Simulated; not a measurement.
The same group exchange along the group F, Cl, Br, I.

Calculated with an electronic-structure code (gas phase, PBE0-D4/def2-TZVP geometries, no zero-point term in ΔE). CBS: MP2 limit from def2 TZ/QZ plus the TZ coupled-cluster correction, frozen cores. This one scheme is used for every species. DFT in def2-TZVPP. Elements past krypton have def2 core potentials. For Br, I, In outer-core shells are correlated without core-valence functions, which leaves a few kJ/mol of doubt a bond. Scalar relativity is left out up to krypton. Each species was taken in one conformer, which may not be the lowest.

| reaction | HF/CBS(def2) (kJ/mol) | r2SCAN-D4 (kJ/mol) |
| --- | --- | --- |
| `[F][InH2]` + `COC(=N)O` → `N=C(O)[O][InH2]` + `CF` | 27 | 35 |
| `[Cl][InH2]` + `COC(=N)O` → `N=C(O)[O][InH2]` + `CCl` | 74 | 63 |
| `[Br][InH2]` + `COC(=N)O` → `N=C(O)[O][InH2]` + `CBr` | 85 | 70 |
| `[InH2][I]` + `COC(=N)O` → `N=C(O)[O][InH2]` + `CI` | 85 | 68 |

(1) Give the CCSD(T)/CBS values in the same order. (Estimate.)

Largest T1 diagnostic: 0.016, for `[F][InH2]`.

Results:

(1) Computed: 29, 53, 62, 58 kJ/mol.

Wall times of runs on species here: PBE0-D4/def2-TZVP vibrational analysis (10 runs), 5.5 s to 1.8 min each. They ran on 2 to 4 threads of various AMD EPYC, Arm Neoverse and Intel Xeon processors (where recorded), plus one NVIDIA H100 GPU for one of the runs. Some shared hosts and GPUs; development build.
